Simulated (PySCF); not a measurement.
Successive ionisation energies of rutherfordium

Calculated with PySCF 2.14, two-component X2C-1e (Gaussian nucleus, no Breit or QED terms), each ion in its own even-tempered basis; GMP2 freezes the deep shells of the larger ions and drops the highest virtual spinors; eV.

```json
{"ion": "Rf⁹⁴⁺", "configuration": "[Ne]", "GHF (spin-free)": "34882.0", "GHF (screened spin-orbit)": "33121.4", "GMP2 (screened spin-orbit)": "33123.3", "NIST": "33100 ± 400", "kind": "theoretical"}
{"ion": "Rf⁹⁵⁺", "configuration": "[He] 2s2 2p5", "GHF (spin-free)": "35386.0", "GHF (screened spin-orbit)": "33613.7", "GMP2 (screened spin-orbit)": "33615.6", "NIST": "33600 ± 400", "kind": "theoretical"}
{"ion": "Rf⁹⁶⁺", "configuration": "[He] 2s2 2p4", "GHF (spin-free)": "35893.4", "GHF (screened spin-orbit)": "34149.9", "GMP2 (screened spin-orbit)": "34151.0", "NIST": "34100 ± 400", "kind": "theoretical"}
{"ion": "Rf⁹⁷⁺", "configuration": "[He] 2s2 2p3", "GHF (spin-free)": "36563.7", "GHF (screened spin-orbit)": "34649.5", "GMP2 (screened spin-orbit)": "34650.5", "NIST": "34600 ± 400", "kind": "theoretical"}
{"ion": "Rf⁹⁸⁺", "configuration": "[He] 2s2 2p2", "GHF (spin-free)": "37079.4", "GHF (screened spin-orbit)": "42751.4", "GMP2 (screened spin-orbit)": "42753.7", "NIST": "42700 ± 500", "kind": "theoretical"}
{"ion": "Rf⁹⁹⁺", "configuration": "[He] 2s2 2p1", "GHF (spin-free)": "37598.8", "GHF (screened spin-orbit)": "43445.4", "GMP2 (screened spin-orbit)": "43441.9", "NIST": "43400 ± 500", "kind": "theoretical"}
```
